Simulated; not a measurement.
The cluster C₂₃⁺. The state is a doublet with charge 1. Geometry PBE-D4/def2-SVP.

Cartesian coordinates in Å:
```
C -2.453 1.600 1.819
C -0.269 -1.504 0.017
C 1.741 -2.600 -1.447
C -0.272 -2.973 -0.154
C -0.675 0.795 0.554
C -2.393 -0.803 1.502
C -2.823 -2.142 1.629
C 2.758 -0.231 -1.868
C 3.026 1.005 -1.913
C 1.404 3.887 -0.510
C 2.339 3.285 -1.203
C -2.897 0.437 1.977
C 0.853 -3.331 -0.941
C 1.863 -1.192 -1.370
C -1.186 -0.573 0.732
C -1.307 2.027 1.110
C 2.994 2.325 -1.750
C 0.327 3.717 0.203
C -1.297 -3.716 0.435
C -0.686 3.222 0.826
C 0.461 0.660 -0.215
C -2.265 -3.191 1.137
C 0.757 -0.705 -0.572
```

Single mean-field runs in def2-TZVP are fitted with def2-universal-jkfit. At PBE-D4/def2-TZVP, r2SCAN-D4/def2-TZVP, B97M-V/def2-TZVP, PBE0-D4/def2-SVP and others the charge 1 doublet is spin-contaminated (final ⟨S²⟩ up to 3.20, 0.75 for a pure state). The structure comes from a short search, and lower isomers may exist.

Task: Estimate the α-spin orbital energies around the gap (eV) with PBE-D4/def2-TZVP, r2SCAN-D4/def2-TZVP, B97M-V/def2-TZVP, PBE0-D4/def2-SVP, PBE0-D4/def2-TZVP.

Result: 
```tsv
orbital	PBE-D4/def2-TZVP	r2SCAN-D4/def2-TZVP	B97M-V/def2-TZVP	PBE0-D4/def2-SVP	PBE0-D4/def2-TZVP
HOMO−13	-13.19	-13.49	-13.40	-14.77	-14.68
HOMO−12	-12.97	-13.46	-13.35	-14.59	-14.50
HOMO−11	-12.67	-12.99	-12.94	-14.13	-14.05
HOMO−10	-12.59	-12.82	-12.72	-13.87	-13.78
HOMO−9	-11.99	-12.22	-12.11	-13.15	-13.06
HOMO−8	-11.96	-12.18	-12.08	-13.13	-13.04
HOMO−7	-11.14	-11.46	-11.34	-12.53	-12.46
HOMO−6	-11.06	-11.32	-11.25	-12.41	-12.32
HOMO−5	-11.00	-11.22	-11.15	-12.24	-12.16
HOMO−4	-10.68	-11.00	-10.76	-12.09	-11.99
HOMO−3	-10.67	-10.92	-10.73	-11.82	-11.71
HOMO−2	-10.36	-10.75	-10.65	-11.47	-11.38
HOMO−1	-9.64	-9.94	-9.73	-10.72	-10.64
HOMO	-9.47	-9.87	-9.69	-10.59	-10.50
LUMO	-8.72	-8.41	-8.38	-7.95	-7.86
LUMO+1	-8.35	-8.19	-7.99	-7.78	-7.69
LUMO+2	-8.08	-7.61	-7.91	-7.01	-6.98
LUMO+3	-7.52	-7.36	-7.32	-6.87	-6.80
LUMO+4	-7.52	-7.34	-7.26	-6.55	-6.55
LUMO+5	-7.39	-7.22	-7.17	-6.38	-6.40
β HOMO	-9.43	-9.68	-9.48	-10.40	-10.31
β LUMO	-9.09	-8.95	-8.86	-8.49	-8.41
```

Wall-clock times with 23 atoms in the input: PBE0-D4/def2-TZVP single point, 24 s; PBE0-D4/def2-SVP single point, 27 s; PBE-D4/def2-TZVP single point, 29 s; r2SCAN-D4/def2-TZVP single point, 37 s; B97M-V/def2-TZVP single point, 50 s. They ran on one NVIDIA H100 GPU, with 2 threads of AMD EPYC 7R13. Launch command: `dft run in.yaml --threads 2 --pin off --events-out ev --progress --plain --max-ram 32768MiB --backend cuda --devices 0, --max-vram 18GiB`. Each time covers all that its run computed. The hosts and some GPUs were shared with other jobs. The program was a development build.
